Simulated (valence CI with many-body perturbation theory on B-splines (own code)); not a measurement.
Values are calculated unless marked as measured or tabulated.
Hyperfine factors and g values of Ra L

Method: relativistic CI+MBPT: three valence electrons over a frozen Dirac-Fock core [Kr], radial functions for each j: 9 s, 9 p, 10 d, 8 f, 5 g, 3 h, 1 i, with the one-electron correlation potential Σ1 (screened to all orders), the two-electron term Σ2, the three-electron term Σ3, Breit, model QED; selected single and double excitations, second order for the rest (own B-spline code, finite nucleus).

No measured spectrum was set against this ion. As an estimate, large intervals hold to a few tenths of a per cent, small ones and those within an open d or f shell to about a per cent. Only levels of the ground parity were solved; by the run's estimate the other parity begins above the list, which can be wrong where configurations are misplaced.

A/g_I is the dipole constant over the nuclear g factor μ/I (μ in nuclear magnetons, uniformly magnetised nucleus), B/Q the quadrupole constant per barn. Both hold the static response of the core; the bare values leave it out. Large factors of s and p1/2 electrons are usually good to 5 to 10 %; those of open d and f shells near neutrality can be off by tens of per cent, and small factors of p3/2, d and f electrons come from cancelling terms and can be off by a factor of two or in sign, in half-filled shells by more. B is blank for J = 1/2, where it vanishes, and for nearly pure S terms. Energies count from the lowest level.

Levels are named by their leading jj configuration (3d3/2^4 stands for four electrons in 3d with j = 3/2), which in mixed levels can hold well under half, so a name can repeat and another be missing. Letters in brackets count levels of one name in rising energy.

```csv
Level,E (cm⁻¹),g,A/g_I (MHz),A/g_I bare,B/Q (MHz/b),B/Q bare
(4d3/2^3) J=3/2,0,0.740,57400,55800,-39100,-38000
(4d3/2^2 4d5/2) J=5/2 [a],341400,1.059,31800,31700,-20900,-20400
(4d3/2^2 4d5/2) J=3/2,363870,1.165,25100,25500,-6110,-5900
(4d3/2^2 4d5/2) J=9/2,384140,1.031,36300,36000,43100,41500
(4d3/2^2 4d5/2) J=7/2,384420,1.036,35100,34900,16900,16200
(4d3/2^2 4d5/2) J=1/2,386200,1.797,-28400,-25100,,
(4d3/2^2 4d5/2) J=5/2 [b],479730,1.221,20900,21500,66600,64400
(4d3/2 4d5/2^2) J=7/2 [a],718440,1.132,24800,25000,-6760,-6610
(4d3/2 4d5/2^2) J=9/2,739570,1.133,26700,26900,10300,9770
(4d3/2 4d5/2^2) J=3/2 [a],756180,1.105,30500,30600,-37000,-35800
(4d3/2 4d5/2^2) J=1/2,768530,1.527,-13800,-11800,,
(4d3/2 4d5/2^2) J=5/2 [a],770950,1.319,6860,7900,42900,41400
(4d3/2 4d5/2^2) J=11/2,777940,1.084,30500,30500,78700,76200
(4d3/2 4d5/2^2) J=5/2 [b],810140,1.083,32800,32800,-15500,-15000
(4d3/2 4d5/2^2) J=7/2 [b],811070,1.082,31700,31600,15900,15500
(4d3/2 4d5/2^2) J=3/2 [b],891500,0.864,52300,51300,52000,50300
(4d5/2^3) J=9/2,1116000,1.171,21200,21600,4110,3990
(4d5/2^3) J=3/2,1167400,1.158,21800,22100,1880,1790
(4d5/2^3) J=5/2,1208300,1.172,21200,21600,3800,3680
```

The run behind this took 48 s on one thread of Arm Neoverse V2. The host was shared with other jobs.
